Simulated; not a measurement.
Values are calculated unless marked as measured or tabulated.
Isoelectronic series with 2 electrons, each ion in its NIST ground configuration. Level of theory: scalar-relativistic Kohn-Sham, LDA (Slater exchange, Perdew-Wang correlation), spin-polarised, spherical densities, point nucleus (a radial shooting solver on a logarithmic mesh with Libxc functionals). Total energies (hartree) and orbital eigenvalues (eV) (* marks an orbital that is empty in some or all of the ions):

| ion | configuration | E (hartree) | 2p* | 2s* | 1s |
|---|---|---|---|---|---|
| Er66+ | [He] | -4897.1585 | -15484.63 | -16370.84 | -65540.09 |
| Lu69+ | [He] | -5378.1271 | -16971.02 | -18034.14 | -72023.66 |
| W72+ | [He] | -5887.7798 | -18533.15 | -19803.83 | -78895.43 |
| Ir75+ | [He] | -6427.5305 | -20172.41 | -21686.02 | -86174.41 |
| Hg78+ | [He] | -6998.9802 | -21890.26 | -23687.65 | -93882.10 |
| Bi81+ | [He] | -7603.9507 | -23688.25 | -25816.61 | -102043.0 |
| Rn84+ | [He] | -8244.5258 | -25568.02 | -28081.98 | -110685.0 |
| Ac87+ | [He] | -8923.1055 | -27531.29 | -30494.24 | -119840.5 |
| U90+ | [He] | -9642.4741 | -29579.88 | -33065.59 | -129546.7 |
| Am93+ | [He] | -10405.8892 | -31715.73 | -35810.34 | -139847.4 |
| Cf96+ | [He] | -11217.2003 | -33940.86 | -38745.47 | -150794.2 |
| Md99+ | [He] | -12081.0079 | -36257.41 | -41891.33 | -162448.7 |
| Rf102+ | [He] | -13002.8850 | -38667.65 | -45272.65 | -174885.5 |
| Bh105+ | [He] | -13989.6887 | -41173.95 | -48919.97 | -188196.6 |
| Ds108+ | [He] | -15050.0174 | -43778.82 | -52871.73 | -202496.7 |

Cost: 15 timed runs behind this took 0.05 to 0.06 s of wall time each (median 0.05 s), on one thread (processor not recorded).
